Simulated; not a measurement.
Species: Db+. Configuration: [Rn] 5f14 6d2.75 7s1.25 (fractional occupations, a model configuration). Calculated with a radial shooting solver on a logarithmic mesh with Libxc functionals: scalar-relativistic Kohn-Sham, PBE, spin-unpolarised, spherical densities, finite nucleus; Fermi nuclear charge, rms radius 5.96 fm (estimated from 0.836 A^(1/3) + 0.57 fm).

Normalised radial functions P(r) = r R(r), r in bohr:

r               6d
0.0007645   0.0000
0.001044    0.0000
0.001427    0.0000
0.001965    0.0001
0.002684    0.0002
0.003667    0.0004
0.00501     0.0010
0.0069      0.0021
0.009426    0.0047
0.01288     0.0099
0.01759     0.0202
0.02403     0.0390
0.0331      0.0704
0.04522     0.1113
0.06177     0.1469
0.08439     0.1412
0.1162      0.0504
0.1588     -0.1068
0.2169     -0.2076
0.2963     -0.0995
0.4081      0.1805
0.5575      0.3129
0.7616      0.0907
1.041      -0.3284
1.433      -0.6469
1.958      -0.7053
2.674      -0.5658
3.654      -0.3448
5.032      -0.1479
6.874      -0.0418
9.391      -0.0065

6d: eigenvalue -9.979 eV, 3 radial nodes at r = 0.129, 0.335, 0.818 bohr, <r> = 2.33 bohr, 90 % of the charge inside 3.63 bohr.

Time and hardware: the calculation behind this took 0.15 s (wall time) on one thread (processor not recorded).
